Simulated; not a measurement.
Results of a calculation; reference values are marked as such.
Pu51+, configuration [Kr] 4d7 (the NIST ground configuration).

Level of theory: Dirac Kohn-Sham, relativistic LDA (MacDonald-Vosko exchange, VWN5 correlation), spin-unpolarised, spherical densities, finite nucleus; open shells fill j = l - 1/2 first; Fermi nuclear charge, rms radius 5.8948 fm (a radial shooting solver on a logarithmic mesh with Libxc functionals).

Energy parts (eV):
part                       energy
total                  -754669.11
kinetic                 940295.73
electron-nucleus      -1842691.97
Hartree                 155976.89
exchange-correlation     -8249.77

Orbitals (lengths in bohr, moments of r in powers of bohr; <r^-3> diverges for s and p1/2):
orbital	occ.	eigenvalue (eV)	<1/r>	<r>	<r^-3>
1s1/2	2	-123474.2	126.5	0.01330	-
2s1/2	2	-25358.31	32.16	0.05496	-
2p1/2	2	-24595.10	32.13	0.04436	-
2p3/2	4	-20401.74	23.29	0.05478	37820
3s1/2	2	-8310.032	11.81	0.1419	-
3p1/2	2	-7963.827	11.72	0.1330	-
3p3/2	4	-6970.026	9.382	0.1509	9723
3d3/2	4	-6426.628	9.267	0.1298	1735
3d5/2	6	-6225.017	8.806	0.1351	1323
4s1/2	2	-3739.409	5.507	0.2891	-
4p1/2	2	-3583.580	5.426	0.2842	-
4p3/2	4	-3264.048	4.617	0.3118	3239
4d3/2	4	-3022.894	4.496	0.2990	574.4
4d5/2	3	-2958.418	4.335	0.3065	430.8
5s1/2	0	-2106.506	3.090	0.5009	-
5p1/2	0	-2031.409	3.041	0.5013	-
5p3/2	0	-1895.454	2.697	0.5375	1413

The highest occupied level is 4d5/2 at -2958.4 eV. For comparison, the ionisation energy in NIST's Atomic Spectra Database is 2997 eV (theoretical). In exact Kohn-Sham theory the highest level is minus the ionisation energy; the functional's error, spin-orbit coupling or QED terms that a run lacks, the filling of open shells and the uncertainty of a tabulated value can all part the two. Summed over all electrons, <r^2> = 1.974 bohr^2, which gives a Langevin (diamagnetic) susceptibility term of -1.56 x 10^-6 cm^3/mol. The density falls to 0.001 e/bohr^3 at r = 0.85 bohr.

Beside tabulated values, note that spin-unpolarised runs miss the spin-polarisation part of the exchange energy of open shells.

Time and hardware: the run behind this took 0.1 s (wall time) on one thread (processor not recorded).
